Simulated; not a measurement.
Relaxation of CH8OSi2 (intended: SMILES CO[SiH2][SiH3]; force-field geometry of the drawing). Method: B3LYP (VWN5)/def2-TZVP, restricted as run.

Input:
```yaml
crystal:
  periodic: [false, false, false]
  atoms:
    - { symbol: C, position_ang: [-1.6149, 0.4875, 0.9348] }
    - { symbol: O, position_ang: [-1.1676, 0.9107, -0.3289] }
    - { symbol: Si, position_ang: [-0.1626, -0.3259, -1.0073] }
    - { symbol: Si, position_ang: [1.9151, -0.1392, -0.2052] }
    - { symbol: H, position_ang: [-2.2506, -0.4232, 0.8569] }
    - { symbol: H, position_ang: [-2.2446, 1.2904, 1.3701] }
    - { symbol: H, position_ang: [-0.7656, 0.3201, 1.6351] }
    - { symbol: H, position_ang: [-0.121, -0.1628, -2.4678] }
    - { symbol: H, position_ang: [-0.6945, -1.6633, -0.699] }
    - { symbol: H, position_ang: [1.8927, -0.315, 1.2545] }
    - { symbol: H, position_ang: [2.7679, -1.1719, -0.8119] }
    - { symbol: H, position_ang: [2.4457, 1.1926, -0.5314] }
basis:
  gaussian: { orbitals: def2-TZVP }
hamiltonian:
  xc: b3lyp5
magnetization:
  spin_polarized: false
relax:
  f_tol: 0.004
  max_steps: 150
  escape_saddle: false
```

Output:

```
[...]
mean field -18968.30039838 eV, -697.0721824647 hartree, gradient 2.7e-5 eV, S^2 0.000000; 0 other end points of the search recorded, 0 dependent functions left out
the calculation of the forces begins
reference -18968.30070332 eV, -697.0721936709 hartree; 25, 25 occupied and 159, 159 virtual orbitals, 1205 factors
relax step   4: F+E_penalty+E_count = -18968.30039838 eV  Δ(F+E_penalty+E_count) = -2.680e-2 eV  max|allowed force component| = 1.271e-1 eV/Å  Δτ_max = 0.1376 Å  (29 SCF iters, accepted)
these checks for a lower state are left out or cut short: starts, cluster_reference, orbital_swaps, neighbouring_geometries, increment
integrals: 0.10 GiB planned
1205 factors; their error is unknown
mean field: 0.88 GiB planned
mean field -18968.30285869 eV, -697.0722728796 hartree, gradient 1.8e-5 eV, S^2 0.000000; 0 other end points of the search recorded, 0 dependent functions left out
the calculation of the forces begins
reference -18968.30316333 eV, -697.0722840747 hartree; 25, 25 occupied and 159, 159 virtual orbitals, 1205 factors
relax step   5: F+E_penalty+E_count = -18968.30285869 eV  Δ(F+E_penalty+E_count) = -2.460e-3 eV  max|allowed force component| = 5.910e-2 eV/Å  Δτ_max = 0.0633 Å  (30 SCF iters, accepted)
these checks for a lower state are left out or cut short: starts, cluster_reference, orbital_swaps, neighbouring_geometries, increment
integrals: 0.10 GiB planned
1205 factors; their error is unknown
mean field: 0.88 GiB planned
mean field -18968.30352293 eV, -697.0722972898 hartree, gradient 1.7e-5 eV, S^2 0.000000; 0 other end points of the search recorded, 0 dependent functions left out
the calculation of the forces begins
reference -18968.30382733 eV, -697.0723084764 hartree; 25, 25 occupied and 159, 159 virtual orbitals, 1205 factors
relax step   6: F+E_penalty+E_count = -18968.30352293 eV  Δ(F+E_penalty+E_count) = -6.642e-4 eV  max|allowed force component| = 2.098e-2 eV/Å  Δτ_max = 0.0433 Å  (30 SCF iters, accepted)
these checks for a lower state are left out or cut short: starts, cluster_reference, orbital_swaps, neighbouring_geometries, increment
integrals: 0.10 GiB planned
1205 factors; their error is unknown
mean field: 0.88 GiB planned
mean field -18968.30369191 eV, -697.0723034996 hartree, gradient 1.9e-5 eV, S^2 0.000000; 0 other end points of the search recorded, 0 dependent functions left out
the calculation of the forces begins
reference -18968.30399599 eV, -697.0723146745 hartree; 25, 25 occupied and 159, 159 virtual orbitals, 1205 factors
relax step   7: F+E_penalty+E_count = -18968.30369191 eV  Δ(F+E_penalty+E_count) = -1.690e-4 eV  max|allowed force component| = 9.047e-2 eV/Å  Δτ_max = 0.0830 Å  (30 SCF iters, accepted)
these checks for a lower state are left out or cut short: starts, cluster_reference, orbital_swaps, neighbouring_geometries, increment
integrals: 0.10 GiB planned
1205 factors; their error is unknown
mean field: 0.88 GiB planned
mean field evaluation 64: about -18968.3041 eV, gradient 3.0e-3 eV
mean field -18968.30411358 eV, -697.0723189958 hartree, gradient 1.7e-5 eV, S^2 0.000000; 0 other end points of the search recorded, 0 dependent functions left out
the calculation of the forces begins
reference -18968.30441761 eV, -697.0723301686 hartree; 25, 25 occupied and 159, 159 virtual orbitals, 1205 factors
relax step   8: F+E_penalty+E_count = -18968.30411358 eV  Δ(F+E_penalty+E_count) = -4.217e-4 eV  max|allowed force component| = 2.697e-2 eV/Å  Δτ_max = 0.0101 Å  (32 SCF iters, accepted)
these checks for a lower state are left out or cut short: starts, cluster_reference, orbital_swaps, neighbouring_geometries, increment
integrals: 0.10 GiB planned
1205 factors; their error is unknown
mean field: 0.88 GiB planned
mean field -18968.30432112 eV, -697.0723266229 hartree, gradient 1.6e-5 eV, S^2 0.000000; 0 other end points of the search recorded, 0 dependent functions left out
the calculation of the forces begins
reference -18968.30462501 eV, -697.0723377906 hartree; 25, 25 occupied and 159, 159 virtual orbitals, 1205 factors
relax step   9: F+E_penalty+E_count = -18968.30432112 eV  Δ(F+E_penalty+E_count) = -2.075e-4 eV  max|allowed force component| = 4.667e-3 eV/Å  Δτ_max = 0.0149 Å  (31 SCF iters, accepted)
these checks for a lower state are left out or cut short: starts, cluster_reference, orbital_swaps, neighbouring_geometries, increment
integrals: 0.10 GiB planned
1205 factors; their error is unknown
mean field: 0.88 GiB planned
mean field -18968.30441862 eV, -697.0723302057 hartree, gradient 1.6e-5 eV, S^2 0.000000; 0 other end points of the search recorded, 0 dependent functions left out
the calculation of the forces begins
reference -18968.30472242 eV, -697.0723413704 hartree; 25, 25 occupied and 159, 159 virtual orbitals, 1205 factors
relax step  10: F+E_penalty+E_count = -18968.30441862 eV  Δ(F+E_penalty+E_count) = -9.749e-5 eV  max|allowed force component| = 1.143e-2 eV/Å  Δτ_max = 0.0295 Å  (30 SCF iters, accepted)
these checks for a lower state are left out or cut short: starts, cluster_reference, orbital_swaps, neighbouring_geometries, increment
integrals: 0.10 GiB planned
1205 factors; their error is unknown
mean field: 0.88 GiB planned
mean field -18968.30445103 eV, -697.0723313969 hartree, gradient 1.6e-5 eV, S^2 0.000000; 0 other end points of the search recorded, 0 dependent functions left out
the calculation of the forces begins
reference -18968.30475480 eV, -697.0723425601 hartree; 25, 25 occupied and 159, 159 virtual orbitals, 1205 factors
relax step  11: F+E_penalty+E_count = -18968.30445103 eV  Δ(F+E_penalty+E_count) = -3.241e-5 eV  max|allowed force component| = 1.180e-2 eV/Å  Δτ_max = 0.0225 Å  (31 SCF iters, accepted)
these checks for a lower state are left out or cut short: starts, cluster_reference, orbital_swaps, neighbouring_geometries, increment
integrals: 0.10 GiB planned
1205 factors; their error is unknown
mean field: 0.88 GiB planned
mean field -18968.30445700 eV, -697.0723316161 hartree, gradient 1.4e-5 eV, S^2 0.000000; 0 other end points of the search recorded, 0 dependent functions left out
the calculation of the forces begins
reference -18968.30476076 eV, -697.0723427792 hartree; 25, 25 occupied and 159, 159 virtual orbitals, 1205 factors
relax step  12: F+E_penalty+E_count = -18968.30445700 eV  Δ(F+E_penalty+E_count) = -5.964e-6 eV  max|allowed force component| = 4.385e-3 eV/Å  Δτ_max = 0.0033 Å  (22 SCF iters, accepted)
these checks for a lower state are left out or cut short: starts, cluster_reference, orbital_swaps, neighbouring_geometries, increment
integrals: 0.10 GiB planned
1205 factors; their error is unknown
mean field: 0.88 GiB planned
mean field evaluation 96: about -18968.3045 eV, gradient 1.5e-5 eV
mean field -18968.30445773 eV, -697.0723316431 hartree, gradient 1.5e-5 eV, S^2 0.000000; 0 other end points of the search recorded, 0 dependent functions left out
the calculation of the forces begins
reference -18968.30476149 eV, -697.0723428061 hartree; 25, 25 occupied and 159, 159 virtual orbitals, 1205 factors
relax step  13: F+E_penalty+E_count = -18968.30445773 eV  Δ(F+E_penalty+E_count) = -7.350e-7 eV  max|allowed force component| = 2.846e-3 eV/Å  Δτ_max = 0.0015 Å  (22 SCF iters, accepted)
integrals: 0.10 GiB planned
1205 factors; their error is unknown
mean field: 0.88 GiB planned
mean field -18968.30445773 eV, -697.0723316431 hartree, gradient 1.7e-5 eV, S^2 0.000000; 1 other end points of the search recorded, 0 dependent functions left out
the calculation of the forces begins
reference -18968.30476149 eV, -697.0723428061 hartree; 25, 25 occupied and 159, 159 virtual orbitals, 1205 factors
Total energy: -18968.30476149 eV, -697.0723428061 hartree
Atom 0 at    -1.705689     0.556465     1.001120 Å, force     0.000280     0.001788    -0.002051 eV/Å
Atom 1 at    -1.259894     0.661318    -0.341535 Å, force     0.000266    -0.002090     0.001138 eV/Å
Atom 2 at    -0.186295    -0.364644    -1.065500 Å, force    -0.001179     0.000821     0.001640 eV/Å
Atom 3 at     2.004880    -0.192795    -0.200600 Å, force     0.002489     0.000523    -0.000160 eV/Å
Atom 4 at    -2.139215    -0.428893     1.202689 Å, force    -0.001141    -0.002846    -0.000509 eV/Å
Atom 5 at    -2.473087     1.314167     1.161121 Å, force    -0.001121     0.001298    -0.000386 eV/Å
Atom 6 at    -0.889814     0.732164     1.710040 Å, force     0.002379     0.000729     0.001535 eV/Å
Atom 7 at    -0.194123    -0.004073    -2.501834 Å, force     0.000513    -0.000152     0.000621 eV/Å
Atom 8 at    -0.642983    -1.776158    -0.916757 Å, force    -0.000065     0.000201    -0.000473 eV/Å
Atom 9 at     2.048778    -0.530553     1.245830 Å, force    -0.001799     0.000107    -0.000939 eV/Å
Atom 10 at     2.888721    -1.144928    -0.922195 Å, force    -0.000205    -0.000038    -0.000268 eV/Å
Atom 11 at     2.548721     1.177930    -0.372480 Å, force    -0.000418    -0.000340    -0.000149 eV/Å
Dipole moment:    -0.073898    -0.065127     0.212382 e Å
```

Vibrations at the relaxed geometry, end of the output:

```
Atom 4 at    -2.139215    -0.428893     1.202689 Å, force    -0.001125    -0.002839    -0.000497 eV/Å
Atom 5 at    -2.473087     1.314167     1.161121 Å, force    -0.001118     0.001298    -0.000387 eV/Å
Atom 6 at    -0.889814     0.732164     1.710040 Å, force     0.002367     0.000735     0.001533 eV/Å
Atom 7 at    -0.194123    -0.004073    -2.501834 Å, force     0.000499    -0.000153     0.000622 eV/Å
Atom 8 at    -0.642983    -1.776158    -0.916757 Å, force    -0.000053     0.000209    -0.000477 eV/Å
Atom 9 at     2.048778    -0.530553     1.245830 Å, force    -0.001784     0.000097    -0.000928 eV/Å
Atom 10 at     2.888721    -1.144928    -0.922195 Å, force    -0.000204    -0.000041    -0.000267 eV/Å
Atom 11 at     2.548721     1.177930    -0.372480 Å, force    -0.000423    -0.000342    -0.000139 eV/Å
Dipole moment:    -0.073899    -0.065126     0.212381 e Å
Vibrations: 62.71 85.42 93.27 166.05 232.76 361.99 396.65 513.21 614.85 739.82 768.03 842.39 906.14 944.89 946.45 956.56 1122.12 1180.12 1206.74 1487.25 1499.05 1502.28 2170.68 2203.94 2209.27 2216.44 2230.68 2996.34 3047.41 3097.14 cm⁻¹, zero-point energy 2.281348 eV
```

Outcome: the intended bonds are there; minimum. Another start of this set ends 0.60 kcal/mol lower at this level (same bonds; that end against this one: another conformation, C–O–Si–Si torsions 180° against 68°; Cs). Bonds are judged by distance (1.2 times the sum of covalent radii, 1.32 for bridging hydrogen, 1.5 where pieces are held stiffly; atoms across a flat four-ring of two O, N, S or halogen bridges, and doubly bridged s-block atoms, are not joined).
